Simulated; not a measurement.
B2H5NO2Si (`BO[Si]1(O)BN1`). The species carries charge 0 and has multiplicity 1.

Z-matrix (Å, degrees):
```
Si
O 1 1.660
B 1 1.893 2 124.2
O 1 1.632 2 108.0 3 176.6
N 1 1.719 2 113.7 3 -51.1
B 2 1.343 1 133.2 3 -167.8
H 3 1.188 1 165.4 2 91.5
H 4 0.961 1 116.5 2 -2.6
H 5 1.012 1 152.2 2 -65.4
H 6 1.210 2 120.6 1 -0.7
H 6 1.197 2 118.8 1 179.3
```

Task: List the harmonic frequencies (cm⁻¹, unscaled) at PBE0-D4/def2-TZVP. (Best estimate.)

Result: Computed: 76, 179, 200, 230, 244, 317, 339, 362, 592, 628, 692, 786, 865, 875, 877, 985, 1026, 1049, 1104, 1234, 1302, 1401, 2500, 2630, 2694, 3558, 3876.

Task: Is this a minimum?

Result: Yes, all 27 modes are real.

Task: Give the ideal-gas thermochemistry at 298.15 K and 1 bar (rigid rotor, harmonic oscillator; point group C1, symmetry number 1).

Result: Zero-point energy 183.2 kJ/mol; H(298) − E = 206.0 kJ/mol; entropy 354.6 J/(mol·K), of which translation 166.4, rotation 112.7, vibration 75.5; G(298) − E = 100.3 kJ/mol. Modes under 100 cm⁻¹ are hindered rotations or soft bends, so the harmonic entropy is rough.

Task: And at 400, 500, 600, 800 and 1000 K?

Result: 
```tsv
T (K)	H − E (kJ/mol)	S (J/mol/K)	G − E (kJ/mol)
400	219.6	393.6	62.1
500	234.9	427.8	21.0
600	251.9	458.7	-23.3
800	289.2	512.2	-120.6
1000	329.7	557.4	-227.6
```

Wall times of runs on this molecule (11 atoms): PBE0-D4/def2-TZVP relaxation, 52 s; PBE0-D4/def2-TZVP vibrational analysis, 2.6 min. They ran on 4 threads (processor not recorded). The program was a development build.
